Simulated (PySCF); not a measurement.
A structure optimised at PBE0-D3(BJ)/def2-SVP (Å):
```
C 
C   1  1.5291
Ge  2  1.9647  1  112.01
Ge  2  1.9661  1  111.53  3  -125.51
P   4  2.3301  2  107.33  1    62.92
H   1  1.1023  2  111.49  3    64.37
H   1  1.1025  2  111.68  3  -175.91
H   1  1.1025  2  111.87  3   -55.73
H   2  1.1043  1  110.19  3   117.31
H   3  1.5423  2  109.69  1    60.34
H   3  1.5421  2  109.74  1   -58.86
H   3  1.5411  2  110.59  1  -179.03
H   4  1.5446  2  109.31  1   -53.45
H   4  1.5431  2  110.66  1  -173.87
H   5  1.4282  4   94.03  2    86.60
H   5  1.4283  4   94.28  2  -179.60
```
Z-matrix in Å and degrees, rows numbered from 1.

Neutral, closed shell.

Problem. Which heavy atoms are bonded, and with what formal order?

Solution. C1–C2 (single); C2–Ge3 (single); C2–Ge4 (single); Ge4–P5 (single). Hydrogens: H6, H7, H8 on C1; H9 on C2; H10, H11, H12 on Ge3; H13, H14 on Ge4; H15, H16 on P5.

Problem. Which species is it?

Solution. `C[C@H]([GeH3])[GeH2][PH2]`, C2H11Ge2P.

Problem. What is the point group of this geometry?

Solution. C1 (no symmetry element, even within 0.4 Å).

Problem. Describe the place of each heavy atom.

Solution. C1: methyl carbon; C2: sp3 carbon bound to germanium; Ge3: germanium bonded to C and 3 H; Ge4: germanium bonded to C, P and 2 H; P5: three-coordinate phosphorus.

Problem. What is the arrangement about Ge4?

Solution. It has 4 neighbours (C2, P5, H13, H14) and is tetrahedral (angles from 107.3° to 112.6°).

Problem. What is the arrangement about C1?

Solution. It has 4 neighbours (C2, H6, H7, H8) and is tetrahedral (angles from 107.1° to 111.9°).

All values are computed, not measured.

Time and hardware: the PBE0-D3(BJ)/def2-SVP geometry optimisation behind this (16 atoms in its input) took 2.4 min of wall time on one thread of Arm Neoverse V1, with a peak memory of 0.69 GiB. The host was shared with other jobs.
